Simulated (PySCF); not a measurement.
**Worked example: oscillator strength and radiative lifetime**

Ga(H)2(Me)(NH3) (CH8GaN), SMILES N.[CH3][GaH2] (of its parts, which are bonded in the computed structure), neutral, multiplicity 1.

Geometry: B3LYP-D3(BJ)/def2-SVP. The structure was generated by enumeration; whether it is a known compound was not checked.

TDA-PBE/def2-SVPD (PySCF) puts the first singlet state with f over 0.02 at 6.23 eV (vertical), with the transition dipole (0.337, 0.487, 0.000) in atomic units.

Problem. Find the oscillator strength, the wavelength and the radiative lifetime that this transition would have in vacuum if emission retraced absorption.

Solution. 
|μ|² = 0.3507 au, so |μ| = 1.51 D. ΔE = 6.23/27.211 = 0.2289 hartree. f = (2/3) ΔE |μ|² = 0.054 (the program prints 0.053).
λ = 1239.84/6.23 = 199 nm; ν = 50248 cm⁻¹.
Einstein's coefficient A = 0.6670 ν² f s⁻¹ (ν in cm⁻¹) = 9.0e7 s⁻¹, so τ = 1/A = 11 ns. This state is S3; the lower singlets have f = 0.002, 0.005. The figure is the radiative limit of this one transition; relaxation, internal conversion, crossing to triplets and a medium change what is measured.
